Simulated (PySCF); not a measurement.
C$_{2}$HO (SMILES [CH]=C=O), doublet, geometry from GFN2-xTB, atoms displaced at random by about 0.03 Å a coordinate.

Input for PySCF:
```python
from pyscf import gto, scf, dft

mol = gto.M(
    atom='''
C     0.067852   -0.267120   -1.182847
C    -0.008817    0.001835    0.083460
H     0.099831   -0.490248   -2.239691
O    -0.042939    0.241834    1.130924
''',
    basis='6-31g',
    charge=0,
    spin=1,
    verbose=4,
)

mf = dft.UKS(mol)
mf.xc = 'pbe0'
mf.kernel()
g = mf.nuc_grad_method()
grad = g.kernel()
```

Q: What <S^2> does PBE0/6-31G, gradient run with PySCF give?

A: 0.758

Q: Give the HOMO energy at the level PBE0/6-31G, gradient.

A: -6.50 eV

These values belong to the state on which the SCF converged, which isn't shown to be the lowest.
